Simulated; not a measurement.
A set of 12 reactions (redistribution), with CCSD(T)/CBS values in kJ/mol:

| reaction | ΔE |
| --- | --- |
| `[NH2][SbH][OH]` + `CO[Si]O` → `C[O][SbH][NH2]` + `O[Si]O` | -5.5 |
| `O[SiH](O)[CH2][GeH3]` + `C=[CH][AlH2]` → `C=C[SiH](O)O` + `[AlH2][CH2][GeH3]` | 3.9 |
| `[OH][Zr]([OH])([SH])[SH]` + `O=C[SiH](O)O` → `[OH][Zr]([OH])([OH])[SH]` + `O=C[SiH](O)S` | 15.4 |
| `BC[SiH2]CC` + `F[SiH2][SiH2]Cl` → `CC[SiH2][SiH2]F` + `BC[SiH2]Cl` | -4.7 |
| `[BH2][AlH][BH]O` + `C=CS[SiH3]` → `[BH2][AlH][SiH3]` + `C=CSBO` | -61.8 |
| `CB[SiH2]S` + `C[O][AlH][Cl]` → `C[O][AlH][SiH2]S` + `CBCl` | 46.1 |
| `CN[SiH](N)S` + `BOC(C)C` → `CN[SiH2]N` + `CC(C)OBS` | 1.0 |
| `[F][InH2]` + `O[SiH](O)S[SiH](O)Cl` → `[OH][InH][F]` + `O[SiH](O)S[SiH2]Cl` | 78.8 |
| `N#[C][Ge]([F])([F])[C]#N` + `CO[SiH2]Cl` → `N#[C][Ge]([F])([F])[Cl]` + `CO[SiH2]C#N` | -6.1 |
| `CN[SiH](N)S` + `N=C([SiH3])[TeH]` → `CN[SiH](N)[SiH3]` + `N=C(S)[TeH]` | 108.3 |
| `O[SiH](O)[O][AlH2]` + `[MgH][SH]` → `O[SiH2][O][AlH2]` + `[OH][Mg][SH]` | -2.1 |
| `C[O][Al]([OH])[CH2]Cl` + `CBF` → `[OH][Al]([F])[CH2]Cl` + `CBOC` | -56.8 |

Program: an electronic-structure code. Geometries: PBE0-D4/def2-TZVP. ΔE: electronic, gas phase. CCSD(T)/CBS adds triple-zeta CCSD(T) − MP2 to the extrapolated MP2 energy (def2 sets, frozen cores). This one scheme is used for every species. DFT in def2-TZVPP. B3LYP here is the variant with VWN-RPA as its local correlation; programs differ in this. def2 core potentials past Kr. For Ge, In, Mg, Sb, Te, Zr outer-core shells are correlated without core-valence functions, which leaves a few kJ/mol of doubt a bond. Scalar relativity is left out up to krypton. One conformer a species, not always the lowest. Close contacts that the SMILES don't draw, and that count in the energies: Cl···Al 2.59 Å in `[OH][Al]([F])[CH2]Cl`.

Q: Give the mean, mean absolute and largest difference (level minus CCSD(T)/CBS, kJ/mol) for: r2SCAN-D4, PBE0-D4, ωB97M-V, B2PLYP, PBE, r2SCAN, B3LYP, HF/def2-TZVPP, CCSD/def2-TZVPP, CCSD(T)/def2-TZVPP, MP2/def2-QZVPP, SCS-MP2/def2-QZVPP, HF/CBS(def2), CCSD/CBS(def2). (An estimate is asked.)

A: The calculation gave: 
| level | mean | mean absolute | largest |
| --- | --- | --- | --- |
| r2SCAN-D4 | -1.1 | 4.1 | -9.2 |
| PBE0-D4 | -1.4 | 5.4 | -13.3 |
| ωB97M-V | 2.2 | 3.3 | 11.9 |
| B2PLYP | -0.6 | 2.0 | -4.5 |
| PBE | -5.3 | 6.4 | -21.5 |
| r2SCAN | -1.4 | 4.1 | -9.3 |
| B3LYP | -1.7 | 3.6 | -9.4 |
| HF/def2-TZVPP | 5.0 | 7.5 | 13.7 |
| CCSD/def2-TZVPP | 1.3 | 2.4 | 7.5 |
| CCSD(T)/def2-TZVPP | 0.6 | 2.7 | 8.0 |
| MP2/def2-QZVPP | 0.5 | 1.6 | -4.8 |
| SCS-MP2/def2-QZVPP | 0.8 | 1.9 | 4.8 |
| HF/CBS(def2) | 5.1 | 7.4 | 14.5 |
| CCSD/CBS(def2) | 0.8 | 1.2 | 3.7 |

The largest T1 diagnostic in the set is 0.017, for `[OH][Zr]([OH])([SH])[SH]` (customary mark 0.02).

CCSD(T)/CBS is a level of theory with its own doubt, and the functionals carry their triple-zeta basis error, so these figures describe this set and don't rank the functionals.

Wall times of runs on species here (4 to 16 atoms): PBE0-D4/def2-TZVPP single point (47 runs), 0.6 to 25 s each on 2 to 4 threads, plus one NVIDIA H100 GPU for 5 of the runs; B97M-V/def2-TZVPP single point (33 runs), 1.8 to 25 s each on 2 to 4 threads, plus one NVIDIA H100 GPU for one of the runs; wB97M-V/def2-TZVPP single point (47 runs), 2.4 to 39 s each on 2 to 4 threads, plus one NVIDIA H100 GPU for 5 of the runs; CCSD(T)/def2-QZVPP single point (6 runs), 10 s to 2.1 min each on 2 threads, plus one NVIDIA H100 GPU for 3 of the runs; PBE0-D4/def2-TZVP relaxation (47 runs), 3.2 s to 2.6 min each on 2 to 4 threads, plus one NVIDIA H100 GPU for 6 of the runs; PBE0-D4/def2-TZVP vibrational analysis (32 runs), 12 s to 3.9 min each on 2 to 4 threads, plus one NVIDIA H100 GPU for one of the runs. They ran on various AMD EPYC, Arm Neoverse and Intel Xeon processors (where recorded). Some hosts and some GPUs were shared with other jobs. The program was a development build.
